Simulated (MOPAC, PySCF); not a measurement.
[Y(CH3)(Br)2], neutral singlet in the gas phase. 

Z-matrix (Å, degrees):
```
C
H 1 1.1140
H 1 1.1144 2 107.75
H 1 1.1158 2 106.15 3 113.21
Y 1 2.3039 2 113.50 4 120.50
Br 5 2.6119 1 111.80 2 170.72
Br 5 2.6120 1 111.97 2 -42.33
```
Charge 0, spin multiplicity 1.

All levels are single points at this geometry (PBE-D3(BJ)/def2-SVP); Pople sets use spherical d functions. Orbital energies aren't observables, and empty levels follow the basis.

```json
[
 {"level": "PBE-D3(BJ)/def2-TZVP in PySCF", "HOMO (eV)": "-6.16", "LUMO (eV)": "-3.31", "gap (eV)": "2.84", "dipole (D)": "3.03", "vertical IE, Delta-SCF (eV)": "–"},
 {"level": "TPSSh-D3(BJ)/def2-TZVP in PySCF", "HOMO (eV)": "-6.71", "LUMO (eV)": "-2.82", "gap (eV)": "3.89", "dipole (D)": "3.16", "vertical IE, Delta-SCF (eV)": "–"},
 {"level": "B3LYP/6-311+G** (LANL2DZ on Br, Y) in PySCF", "HOMO (eV)": "-7.41", "LUMO (eV)": "-3.28", "gap (eV)": "4.14", "dipole (D)": "3.54", "vertical IE, Delta-SCF (eV)": "–"},
 {"level": "B3LYP/LANL2DZ in PySCF", "HOMO (eV)": "-7.31", "LUMO (eV)": "-3.24", "gap (eV)": "4.06", "dipole (D)": "3.65", "vertical IE, Delta-SCF (eV)": "–"},
 {"level": "M06-2X/6-31G* (LANL2DZ on Y) in PySCF", "HOMO (eV)": "-8.69", "LUMO (eV)": "-2.42", "gap (eV)": "6.28", "dipole (D)": "3.63", "vertical IE, Delta-SCF (eV)": "–"},
 {"level": "PM6 in MOPAC", "HOMO (eV)": "-9.27", "LUMO (eV)": "-1.66", "gap (eV)": "7.61", "dipole (D)": "3.15", "vertical IE, Delta-SCF (eV)": "–"}
]
```
